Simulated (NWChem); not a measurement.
```tsv
	SMILES	formula	geometry optimised at
A	[F][SnH]([F])[Cl]	SnHClF2	PBE0/def2-SVP
B	[Br][InH2]	InH2Br	PBE0/def2-SVP
C	[Br][InH][F]	InHBrF	PBE0/def2-SVP
D	[InH]([Br])[Cl]	InHBrCl	PBE0/def2-SVP
```

Problem. Rank by vertical ionisation energy (ΔSCF), lowest first, as NWChem gives it at PBE0/def2-SVP; def2 core potentials past Kr.

Solution. B (10.01 eV), D (10.61 eV), C (10.89 eV), A (12.26 eV)
